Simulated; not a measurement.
Reaction (formal exchange of groups at a B–O bond): `[SiH3]OB(Cl)Br` + CH₄ → `CB(Cl)Br` + `O[SiH3]`

Calculated with an electronic-structure code (gas phase, PBE0-D4/def2-TZVP geometries, no zero-point term in ΔE). CCSD(T)/CBS adds triple-zeta CCSD(T) − MP2 to the extrapolated MP2 energy (def2 sets, frozen cores). This one scheme is used for every species. DFT in def2-TZVPP. B3LYP here is the variant with VWN-RPA as its local correlation; programs differ in this. For Br outer-core shells are correlated without core-valence functions, which leaves a few kJ/mol of doubt a bond. Scalar relativity is left out up to krypton. One conformer a species, not always the lowest.

CCSD(T)/CBS gives +127.2 kJ/mol.

Another level gave +128.9 kJ/mol. Which?
A. B3LYP-D4/def2-TZVPP
B. PBE/def2-TZVPP
C. r2SCAN0-D4/def2-TZVPP
D. LDA (SPW92)/def2-TZVPP

C. r2SCAN0-D4 128.9, LDA (SPW92) 124.1, B3LYP-D4 133.8, PBE 119.7 kJ/mol.

Largest T1 diagnostic among the species: 0.011.

From BLYP to BHLYP (50 % exact exchange), in def2-TZVPP and without D4, ΔE moves by +4.7 kJ/mol. Leaving LDA and LC-ωPBE aside and taking each functional with its dispersion term where it has one, the values, not all of them listed here, spread over 14.5 kJ/mol, from revPBE-D4 to BHLYP-D4. LDA lies +4.5 kJ/mol from PBE without D4. At CCSD(T), def2-SVP lies +20.3 kJ/mol from the extrapolated value and def2-TZVPP +1.4 kJ/mol.

CCSD(T)/CBS has its own doubt, a few kJ/mol and more with outer-core shells, so smaller differences from it don't rank the levels.

Wall-clock times of runs on species here (5 to 8 atoms): revPBE-D4/def2-TZVPP single point (4 runs), 0.25 to 3.1 s each on 2 to 4 threads; BHLYP-D4/def2-TZVPP single point (4 runs), 0.25 to 5.5 s each on 2 to 4 threads; LC-wPBE/def2-TZVPP single point, 5 s on 2 threads; PBE0-D4/def2-TZVP vibrational analysis (4 runs), 1.7 s to 3.1 min each on 2 to 4 threads. The processor was Arm Neoverse V1 (where recorded). Some hosts were shared with other jobs. The program was a development build.
